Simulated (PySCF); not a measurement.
PySCF job for As₂, SMILES [As]#[As] (connectivity only; charge and spin as stated), charge -1, multiplicity 2, PBE/def2-TZVPD. Geometry optimised at r2SCAN-D4/def2-TZVPD. The spin state was assumed, not searched.

```python
import numpy as np
from pyscf import gto, scf, dft, lo
from pyscf.data import radii
from pyscf.prop.polarizability import uks as pol

mol = gto.M(
    atom='''
    As    0.00000000    0.00000000   -1.09154214
    As    0.00000000    0.00000000    1.09154214
    ''',
    basis='def2-TZVPD',
    charge=-1,
    spin=1,
    max_memory=1600,
    verbose=4,
)
mf = dft.UKS(mol, xc='pbe').density_fit(auxbasis='def2-universal-jkfit')
mf.grids.level = 3
mf.conv_tol = 1e-10
mf.max_cycle = 100
mf.kernel()
fine, coarse = mf.grids, dft.Grids(mol).set(level=1).build(with_non0tab=True)
for _ in range(3):  # follow internal instabilities
    mf.grids = coarse
    mo, _, stable, _ = mf.stability(return_status=True, nroots=4)
    mf.grids = fine
    if stable:
        break
    mf.kernel(mf.make_rdm1(mo, mf.mo_occ))
mf.analyze()

# [left out here: the lines that compute and print the populations, bond orders and multipoles]
```

Output:

```
PySCF version 2.14.0

[INPUT] verbose = 4
[INPUT] num. atoms = 2
[INPUT] num. electrons = 67
[INPUT] charge = -1
[INPUT] spin (= nelec alpha-beta = 2S) = 1
[INPUT] symmetry False subgroup None
[INPUT] Mole.unit = angstrom
[INPUT] Symbol           X                Y                Z      unit          X                Y                Z       unit  Magmom
[INPUT]  1 As     0.000000000000   0.000000000000  -1.091542140000 AA    0.000000000000   0.000000000000  -2.062715698022 Bohr   0.0
[INPUT]  2 As     0.000000000000   0.000000000000   1.091542140000 AA    0.000000000000   0.000000000000   2.062715698022 Bohr   0.0

nuclear repulsion = 263.972393540336
number of shells = 36
number of NR pGTOs = 218
number of NR cGTOs = 108
basis = def2-TZVPD
ecp = {}


******** <class 'pyscf.df.df_jk.DFUKS'> ********
method = DFUKS
initial guess = minao
damping factor = 0
level_shift factor = 0
DIIS = <class 'pyscf.scf.diis.CDIIS'>
diis_start_cycle = 1
diis_space = 8
diis_damp = 0
SCF conv_tol = 1e-10
SCF conv_tol_grad = None
SCF max_cycles = 100
direct_scf = False
number electrons alpha = 34  beta = 33
XC library pyscf.dft.libxc version 7.1.2
    S. Lehtola, C. Steigemann, M. J. T. Oliveira, and M. A. L. Marques,  SoftwareX 7, 1–5 (2018)
XC functionals = pbe
    J. P. Perdew, K. Burke, and M. Ernzerhof,  Phys. Rev. Lett. 77, 3865 (1996)
    J. P. Perdew, K. Burke, and M. Ernzerhof,  Phys. Rev. Lett. 78, 1396 (1997)
    J. P. Perdew, K. Burke, and M. Ernzerhof,  Phys. Rev. Lett. 77, 3865 (1996)
    J. P. Perdew, K. Burke, and M. Ernzerhof,  Phys. Rev. Lett. 78, 1396 (1997)
radial grids:
    Treutler-Ahlrichs [JCP 102, 346 (1995); DOI:10.1063/1.469408] (M4) radial grids

becke partition: Becke, JCP 88, 2547 (1988); DOI:10.1063/1.454033
pruning grids: <function nwchem_prune>
grids dens level: 3
symmetrized grids: False
atomic radii adjust function: <function treutler_atomic_radii_adjust>
small_rho_cutoff = 0
Set gradient conv threshold to 1e-05
tot grids = 40848
[...]
MO #89  energy= 1.87521574002422   | 1.89455631006091   occ= 0 | 0
MO #90  energy= 1.89655962076517   | 1.90586806621382   occ= 0 | 0
MO #91  energy= 2.29246236039925   | 2.29586865033676   occ= 0 | 0
MO #92  energy= 2.29714229858851   | 2.31242774540155   occ= 0 | 0
MO #93  energy= 2.51561600334252   | 2.51712244836164   occ= 0 | 0
MO #94  energy= 2.55677714763901   | 2.55953119505991   occ= 0 | 0
MO #95  energy= 2.56134529301372   | 2.57543035051007   occ= 0 | 0
MO #96  energy= 3.1235110504275    | 3.12582462585384   occ= 0 | 0
MO #97  energy= 3.30695223198389   | 3.31732666154699   occ= 0 | 0
MO #98  energy= 3.30749767751423   | 3.31752355453003   occ= 0 | 0
MO #99  energy= 3.32327911380139   | 3.32416765016248   occ= 0 | 0
MO #100 energy= 3.32721545577898   | 3.33565516368645   occ= 0 | 0
MO #101 energy= 3.36794915031481   | 3.37903264340154   occ= 0 | 0
MO #102 energy= 3.3685487991712    | 3.37925930969748   occ= 0 | 0
MO #103 energy= 3.42952671597711   | 3.43119486489694   occ= 0 | 0
MO #104 energy= 3.43298076953916   | 3.44419625684272   occ= 0 | 0
MO #105 energy= 3.5428312496227    | 3.54747173557664   occ= 0 | 0
MO #106 energy= 3.61004226538148   | 3.61903545075351   occ= 0 | 0
MO #107 energy= 5.74689542704776   | 5.75111368758963   occ= 0 | 0
MO #108 energy= 6.29991509795723   | 6.30354185096963   occ= 0 | 0

To work with the spin densities directly, `use mulliken_meta_spin()` only printing them here.

 ** Mulliken spin pop alpha/beta on meta-lowdin orthogonal AOs **
 ** Mulliken Spin Density (per AO)  **
spin_pop of  0 As 1s       -0.00000
spin_pop of  0 As 2s       -0.00000
spin_pop of  0 As 3s        0.00001
spin_pop of  0 As 4s        0.00143
spin_pop of  0 As 5s        0.00069
spin_pop of  0 As 6s       -0.00002
spin_pop of  0 As 7s       -0.00002
spin_pop of  0 As 2px       0.00000
spin_pop of  0 As 2py       0.00000
spin_pop of  0 As 2pz      -0.00000
spin_pop of  0 As 3px       0.00003
spin_pop of  0 As 3py      -0.00000
spin_pop of  0 As 3pz      -0.00000
spin_pop of  0 As 4px       0.48048
spin_pop of  0 As 4py       0.00156
spin_pop of  0 As 4pz      -0.00168
spin_pop of  0 As 5px       0.00409
spin_pop of  0 As 5py       0.00001
spin_pop of  0 As 5pz      -0.00006
spin_pop of  0 As 6px       0.00097
spin_pop of  0 As 6py       0.00000
spin_pop of  0 As 6pz      -0.00001
spin_pop of  0 As 3dxy     -0.00004
spin_pop of  0 As 3dyz     -0.00001
spin_pop of  0 As 3dz^2    -0.00002
spin_pop of  0 As 3dxz     -0.00003
spin_pop of  0 As 3dx2-y2   -0.00004
spin_pop of  0 As 4dxy      0.00003
spin_pop of  0 As 4dyz     -0.00042
spin_pop of  0 As 4dz^2     0.00012
spin_pop of  0 As 4dxz      0.00285
spin_pop of  0 As 4dx2-y2   -0.00022
spin_pop of  0 As 5dxy      0.00001
spin_pop of  0 As 5dyz      0.00003
spin_pop of  0 As 5dz^2    -0.00002
spin_pop of  0 As 5dxz      0.00354
spin_pop of  0 As 5dx2-y2    0.00001
spin_pop of  0 As 6dxy     -0.00000
spin_pop of  0 As 6dyz      0.00000
spin_pop of  0 As 6dz^2    -0.00001
spin_pop of  0 As 6dxz      0.00523
spin_pop of  0 As 6dx2-y2   -0.00000
spin_pop of  0 As 7dxy      0.00000
spin_pop of  0 As 7dyz      0.00000
spin_pop of  0 As 7dz^2    -0.00000
spin_pop of  0 As 7dxz      0.00183
spin_pop of  0 As 7dx2-y2    0.00000
spin_pop of  0 As 4f-3     -0.00003
spin_pop of  0 As 4f-2     -0.00000
spin_pop of  0 As 4f-1     -0.00006
spin_pop of  0 As 4f+0     -0.00011
spin_pop of  0 As 4f+1     -0.00005
spin_pop of  0 As 4f+2     -0.00003
spin_pop of  0 As 4f+3     -0.00003
spin_pop of  1 As 1s       -0.00000
spin_pop of  1 As 2s       -0.00000
spin_pop of  1 As 3s        0.00001
spin_pop of  1 As 4s        0.00143
spin_pop of  1 As 5s        0.00069
spin_pop of  1 As 6s       -0.00002
spin_pop of  1 As 7s       -0.00002
spin_pop of  1 As 2px       0.00000
spin_pop of  1 As 2py       0.00000
spin_pop of  1 As 2pz      -0.00000
spin_pop of  1 As 3px       0.00003
spin_pop of  1 As 3py      -0.00000
spin_pop of  1 As 3pz      -0.00000
spin_pop of  1 As 4px       0.48049
spin_pop of  1 As 4py       0.00156
spin_pop of  1 As 4pz      -0.00168
spin_pop of  1 As 5px       0.00409
spin_pop of  1 As 5py       0.00001
spin_pop of  1 As 5pz      -0.00006
spin_pop of  1 As 6px       0.00097
spin_pop of  1 As 6py       0.00000
spin_pop of  1 As 6pz      -0.00001
spin_pop of  1 As 3dxy     -0.00004
spin_pop of  1 As 3dyz     -0.00001
spin_pop of  1 As 3dz^2    -0.00002
spin_pop of  1 As 3dxz     -0.00003
spin_pop of  1 As 3dx2-y2   -0.00004
spin_pop of  1 As 4dxy      0.00003
spin_pop of  1 As 4dyz     -0.00042
spin_pop of  1 As 4dz^2     0.00012
spin_pop of  1 As 4dxz      0.00285
spin_pop of  1 As 4dx2-y2   -0.00022
spin_pop of  1 As 5dxy      0.00001
spin_pop of  1 As 5dyz      0.00003
spin_pop of  1 As 5dz^2    -0.00002
spin_pop of  1 As 5dxz      0.00354
spin_pop of  1 As 5dx2-y2    0.00001
spin_pop of  1 As 6dxy     -0.00000
spin_pop of  1 As 6dyz      0.00000
spin_pop of  1 As 6dz^2    -0.00001
spin_pop of  1 As 6dxz      0.00523
spin_pop of  1 As 6dx2-y2   -0.00000
spin_pop of  1 As 7dxy      0.00000
spin_pop of  1 As 7dyz      0.00000
spin_pop of  1 As 7dz^2    -0.00000
spin_pop of  1 As 7dxz      0.00183
spin_pop of  1 As 7dx2-y2    0.00000
spin_pop of  1 As 4f-3     -0.00003
spin_pop of  1 As 4f-2     -0.00000
spin_pop of  1 As 4f-1     -0.00006
spin_pop of  1 As 4f+0     -0.00011
spin_pop of  1 As 4f+1     -0.00005
spin_pop of  1 As 4f+2     -0.00003
spin_pop of  1 As 4f+3     -0.00003
 ** Mulliken Spin Density (per atom)  **
spin density of  0 As =      0.50000
spin density of  1 As =      0.50000
 ** Mulliken pop alpha/beta on meta-lowdin orthogonal AOs **
 ** Mulliken pop       alpha | beta **
pop of  0 As 1s        0.99999 | 0.99999
pop of  0 As 2s        0.99981 | 0.99981
pop of  0 As 3s        0.99936 | 0.99936
pop of  0 As 4s        0.91503 | 0.91360
pop of  0 As 5s        0.01018 | 0.00949
pop of  0 As 6s        0.00139 | 0.00142
pop of  0 As 7s        0.00048 | 0.00049
pop of  0 As 2px       0.99999 | 0.99999
pop of  0 As 2py       0.99999 | 0.99999
pop of  0 As 2pz       0.99998 | 0.99998
pop of  0 As 3px       0.99991 | 0.99988
pop of  0 As 3py       0.99987 | 0.99987
pop of  0 As 3pz       0.99988 | 0.99988
pop of  0 As 4px       0.97769 | 0.49721
pop of  0 As 4py       0.49936 | 0.49780
pop of  0 As 4pz       0.56786 | 0.56955
pop of  0 As 5px       0.00415 | 0.00006
pop of  0 As 5py       0.00002 | 0.00001
pop of  0 As 5pz       0.00169 | 0.00175
pop of  0 As 6px       0.00106 | 0.00009
pop of  0 As 6py       0.00010 | 0.00010
pop of  0 As 6pz       0.00056 | 0.00057
pop of  0 As 3dxy      0.99980 | 0.99984
pop of  0 As 3dyz      0.99977 | 0.99978
pop of  0 As 3dz^2     0.99971 | 0.99973
pop of  0 As 3dxz      0.99978 | 0.99981
pop of  0 As 3dx2-y2    0.99981 | 0.99984
pop of  0 As 4dxy      0.00017 | 0.00013
pop of  0 As 4dyz      0.00165 | 0.00207
pop of  0 As 4dz^2     0.00306 | 0.00294
pop of  0 As 4dxz      0.00529 | 0.00244
pop of  0 As 4dx2-y2    0.00018 | 0.00040
pop of  0 As 5dxy      0.00002 | 0.00002
pop of  0 As 5dyz      0.00007 | 0.00004
pop of  0 As 5dz^2     0.00008 | 0.00010
pop of  0 As 5dxz      0.00358 | 0.00004
pop of  0 As 5dx2-y2    0.00003 | 0.00002
pop of  0 As 6dxy      0.00000 | 0.00000
pop of  0 As 6dyz      0.00006 | 0.00006
pop of  0 As 6dz^2     0.00019 | 0.00019
pop of  0 As 6dxz      0.00530 | 0.00007
pop of  0 As 6dx2-y2    0.00000 | 0.00000
pop of  0 As 7dxy      0.00000 | 0.00000
pop of  0 As 7dyz      0.00002 | 0.00002
pop of  0 As 7dz^2     0.00010 | 0.00010
pop of  0 As 7dxz      0.00185 | 0.00002
pop of  0 As 7dx2-y2    0.00000 | 0.00000
pop of  0 As 4f-3      0.00000 | 0.00003
pop of  0 As 4f-2      0.00000 | 0.00000
pop of  0 As 4f-1      0.00019 | 0.00025
pop of  0 As 4f+0      0.00063 | 0.00074
pop of  0 As 4f+1      0.00031 | 0.00036
pop of  0 As 4f+2      0.00000 | 0.00003
pop of  0 As 4f+3      0.00000 | 0.00003
pop of  1 As 1s        0.99999 | 0.99999
pop of  1 As 2s        0.99981 | 0.99981
pop of  1 As 3s        0.99936 | 0.99936
pop of  1 As 4s        0.91503 | 0.91360
pop of  1 As 5s        0.01018 | 0.00949
pop of  1 As 6s        0.00139 | 0.00142
pop of  1 As 7s        0.00048 | 0.00049
pop of  1 As 2px       0.99999 | 0.99999
pop of  1 As 2py       0.99999 | 0.99999
pop of  1 As 2pz       0.99998 | 0.99998
pop of  1 As 3px       0.99991 | 0.99988
pop of  1 As 3py       0.99987 | 0.99987
pop of  1 As 3pz       0.99988 | 0.99988
pop of  1 As 4px       0.97769 | 0.49721
pop of  1 As 4py       0.49936 | 0.49780
pop of  1 As 4pz       0.56786 | 0.56955
pop of  1 As 5px       0.00415 | 0.00006
pop of  1 As 5py       0.00002 | 0.00001
pop of  1 As 5pz       0.00169 | 0.00175
pop of  1 As 6px       0.00106 | 0.00009
pop of  1 As 6py       0.00010 | 0.00010
pop of  1 As 6pz       0.00056 | 0.00057
pop of  1 As 3dxy      0.99980 | 0.99984
pop of  1 As 3dyz      0.99977 | 0.99978
pop of  1 As 3dz^2     0.99971 | 0.99973
pop of  1 As 3dxz      0.99978 | 0.99981
pop of  1 As 3dx2-y2    0.99981 | 0.99984
pop of  1 As 4dxy      0.00017 | 0.00013
pop of  1 As 4dyz      0.00165 | 0.00207
pop of  1 As 4dz^2     0.00306 | 0.00294
pop of  1 As 4dxz      0.00529 | 0.00244
pop of  1 As 4dx2-y2    0.00018 | 0.00040
pop of  1 As 5dxy      0.00002 | 0.00002
pop of  1 As 5dyz      0.00007 | 0.00004
pop of  1 As 5dz^2     0.00008 | 0.00010
pop of  1 As 5dxz      0.00358 | 0.00004
pop of  1 As 5dx2-y2    0.00003 | 0.00002
pop of  1 As 6dxy      0.00000 | 0.00000
pop of  1 As 6dyz      0.00006 | 0.00006
pop of  1 As 6dz^2     0.00019 | 0.00019
pop of  1 As 6dxz      0.00530 | 0.00007
pop of  1 As 6dx2-y2    0.00000 | 0.00000
pop of  1 As 7dxy      0.00000 | 0.00000
pop of  1 As 7dyz      0.00002 | 0.00002
pop of  1 As 7dz^2     0.00010 | 0.00010
pop of  1 As 7dxz      0.00185 | 0.00002
pop of  1 As 7dx2-y2    0.00000 | 0.00000
pop of  1 As 4f-3      0.00000 | 0.00003
pop of  1 As 4f-2      0.00000 | 0.00000
pop of  1 As 4f-1      0.00019 | 0.00025
pop of  1 As 4f+0      0.00063 | 0.00074
pop of  1 As 4f+1      0.00031 | 0.00036
pop of  1 As 4f+2      0.00000 | 0.00003
pop of  1 As 4f+3      0.00000 | 0.00003
In total            34.00000 | 33.00000
 [note: PySCF takes these on meta-Lowdin orbitals]
 ** Mulliken atomic charges   ( Nelec_alpha | Nelec_beta ) **
charge of  0As =     -0.50000  (    17.00000     16.50000 )
charge of  1As =     -0.50000  (    17.00000     16.50000 )

WARN: System has nonzero charge -1; the dipole moment is origin-dependent.
Location of origin: [0. 0. 0.]

Dipole moment(X, Y, Z, Debye): -0.00000, -0.00000,  0.00000
Mulliken charges [-0.5 -0.5] spin [0.5 0.5]
lowdin charges [-0.5 -0.5] spin [0.5 0.5]
meta_lowdin charges [-0.5 -0.5] spin [0.5 0.5]
bond order As1-As2: Mayer 2.765, Wiberg (Lowdin) 3.881
dipole / D [-0. -0.  0.] traceless quadrupole (Buckingham) / D A [[ 1.0677  0.3163  0.    ]
 [ 0.3163  7.8366  0.    ]
 [ 0.      0.     -8.9044]]
ESP charges [-0.5 -0.5]
Isotropic polarizability 96.098771535
Polarizability anisotropy 61.0078618703
```

Self-consistency was reached. The highest occupied orbital lies at +0.074 hartree: with PBE the extra electron is held only by the finite basis, so the polarizability and quadrupole depend on the diffuse functions. That electron occupies one of the two degenerate π* orbitals, so the density is not cylindrically symmetric: the xx and yy quadrupole components differ, and the xy component only reflects the arbitrary orientation of that orbital about the bond.
